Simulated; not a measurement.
Trial structure: CH6Cl2Si2 (intended: SMILES [SiH3][C@H](Cl)[SiH2]Cl), every atom displaced at random, sigma 0.45 A.

```xyz
11

Si    -1.3042     0.2650     0.6064
C     -0.3800    -0.9331    -0.3013
Cl     0.2877    -2.8592     0.1191
Si     0.7336     0.2610     0.1226
Cl     3.4907    -0.4610    -0.1734
H     -1.4501     1.9327    -0.5958
H     -2.2684    -0.0831     1.6533
H     -2.1416    -0.3888    -0.5898
H     -0.3237    -0.4702    -1.8488
H      1.7474     1.6089    -0.8280
H      1.6087     1.1277     1.8356
```
Charge 0, spin multiplicity 1.

Calculation: B3LYP (VWN5)/def2-TZVP, restricted.

After 18 energy evaluations the energy has fallen by 14.68 eV and the intended bonds are there. Against the start: No longer counted as bonds: Si1–Si4 (2.09 → 3.20 Å). Newly counted as bonds: Si1–H6 (2.06 → 1.48 Å), C2–H9 (1.62 → 1.09 Å), Si4–Cl5 (2.87 → 2.06 Å), Si4–H10 (1.94 → 1.48 Å), Si4–H11 (2.11 → 1.47 Å). The end point (C1): minimum.

Final geometry:
Bonds (Å): Si1–C2 1.898, Si1–H6 1.484, Si1–H7 1.479, Si1–H8 1.478, C2–Cl3 1.824, C2–Si4 1.882, C2–H9 1.093, Si4–Cl5 2.065, Si4–H10 1.479, Si4–H11 1.474; angles (°): C2–Si1–H6 108.5, C2–Si1–H7 109.6, C2–Si1–H8 109.2, H6–Si1–H7 109.5, H6–Si1–H8 109.8, H7–Si1–H8 110.2, Si1–C2–Cl3 107.9, Si1–C2–Si4 115.8, Si1–C2–H9 108.6, Cl3–C2–Si4 109.3, Cl3–C2–H9 106.0, Si4–C2–H9 108.8, C2–Si4–Cl5 110.9, C2–Si4–H10 108.6, C2–Si4–H11 110.1, Cl5–Si4–H10 107.6, Cl5–Si4–H11 108.6, H10–Si4–H11 111.1.

Bonds are judged by distance (1.2 times the sum of covalent radii, 1.32 for bridging hydrogen, 1.5 where pieces are held stiffly; atoms across a flat four-ring of two O, N, S or halogen bridges, and doubly bridged s-block atoms, are not joined).
